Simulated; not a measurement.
Ga(Me)3(PH3) (C₃H₁₂GaP), SMILES P.[Ga]([CH3])([CH3])[CH3] (of its parts, which are bonded in the computed structure), neutral, multiplicity 1.

Geometry optimised at B3LYP-D3(BJ)/def2-SVP. The isomer is the one that the SMILES or the coordinates give; other isomers of the formula were not compared.

Two levels are set side by side: PBE/def2-SVPD and PBE0/def2-SVPD. Energy differences of separate SCF runs at the same geometry; the states with an electron removed or added have multiplicity 2 and 2. Differences are taken from unrounded values.

```
quantity                           PBE0   PBE  PBE minus PBE0
---------------------------------  ----  ----  --------------
vertical ionisation energy (eV)    8.84  8.58           -0.26
vertical singlet–triplet gap (eV)  6.00  5.57           -0.43
```
